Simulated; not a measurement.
Consider the redistribution: `C[SiH](N)O[SiH3]` + `CO[SiH2]OC` → `CO[SiH2]O[SiH3]` + `CO[SiH](C)N`.

Program: an electronic-structure code. Geometries: PBE0-D4/def2-TZVP. ΔE: electronic, gas phase. CCSD(T)/CBS is the MP2 limit (def2-TZVPP, def2-QZVPP) plus CCSD(T) − MP2 in def2-TZVPP, frozen cores. Functionals use def2-TZVPP. Each species was taken in one conformer, which may not be the lowest.

`C[SiH](N)O[SiH3]`:

Z-matrix (Å, degrees):
```
C
Si 1 1.854
H 1 1.094 2 110.7
H 1 1.092 2 111.0 3 120.2
H 1 1.092 2 110.6 3 -119.2
N 2 1.709 1 110.0 3 -57.2
O 2 1.649 1 106.7 3 67.0
H 2 1.485 1 113.2 3 -175.7
H 6 1.006 2 122.0 1 -158.0
H 6 1.006 2 122.8 1 44.1
Si 7 1.632 2 139.1 1 -142.7
H 11 1.488 7 110.8 2 72.7
H 11 1.484 7 108.4 2 -167.7
H 11 1.489 7 111.1 2 -47.8
```

`CO[SiH2]OC`:

Z-matrix (Å, degrees):
```
C
O 1 1.410
H 1 1.095 2 111.2
H 1 1.096 2 111.6 3 121.2
H 1 1.091 2 108.4 3 -119.3
Si 2 1.636 1 123.5 3 -75.6
O 6 1.636 2 113.5 1 66.6
H 6 1.482 2 110.4 1 -50.3
H 6 1.483 2 104.4 1 -173.1
C 7 1.410 6 123.5 2 66.6
H 10 1.095 7 111.2 6 -75.6
H 10 1.091 7 108.4 6 165.1
H 10 1.096 7 111.7 6 45.6
```

`CO[SiH2]O[SiH3]`:

```xyz
13

C     0.959    1.831    0.706
O     0.143    1.513   -0.400
Si   -1.175    0.554   -0.312
O    -0.790   -0.992    0.040
Si    0.096   -2.284   -0.437
H     1.564    2.701    0.447
H     0.362    2.073    1.593
H     1.628    1.000    0.951
H    -1.807    0.631   -1.647
H    -2.069    1.013    0.780
H    -0.456   -3.494    0.219
H     0.032   -2.443   -1.913
H     1.513   -2.103   -0.029
```

`CO[SiH](C)N`:

```xyz
14

C     1.715   -0.314    1.014
O     0.547    0.424    1.269
Si   -0.783    0.379    0.294
C    -0.378    1.007   -1.413
N    -1.464   -1.178    0.100
H     2.254    0.073    0.141
H     1.495   -1.375    0.844
H     2.372   -0.235    1.883
H    -1.735    1.250    1.022
H     0.116    1.980   -1.357
H    -1.285    1.119   -2.011
H     0.292    0.324   -1.944
H    -1.867   -1.700    0.859
H    -1.279   -1.754   -0.702
```

```tsv
level	ΔE (kcal/mol)
PBE0-D4	0.9
MP2/def2-QZVPP	0.8
```

Question: What does CCSD(T)/CBS give? (An estimate is asked.)

Answer: The calculation gave: +0.8 kcal/mol. The listed levels differ from it by 0.1, 0.0 kcal/mol.

Largest T1 diagnostic among the species: 0.011.

CCSD(T)/CBS has its own doubt, a few kJ/mol and more with outer-core shells, so smaller differences from it don't rank the levels.

Wall times of runs on species here (13 to 14 atoms): PBE0-D4/def2-TZVPP single point (4 runs), 1.9 to 4 s each on 2 to 4 threads, plus one NVIDIA H100 GPU for 2 of the runs; MP2/def2-QZVPP single point (4 runs), 3.5 to 33 s each on 2 to 4 threads, plus one NVIDIA H100 GPU for 2 of the runs; CCSD(T)/def2-TZVPP single point (4 runs), 3.7 s to 5 min each on 2 to 4 threads, plus one NVIDIA H100 GPU for 2 of the runs; PBE0-D4/def2-TZVP relaxation (4 runs), 40 s to 2.4 min each on 2 to 4 threads, plus one NVIDIA H100 GPU for 2 of the runs; PBE0-D4/def2-TZVP vibrational analysis (2 runs), 3.3 to 3.4 min each on 4 threads. They ran on various AMD EPYC, Arm Neoverse and Intel Xeon processors. The hosts and some GPUs were shared with other jobs. The program was a development build.
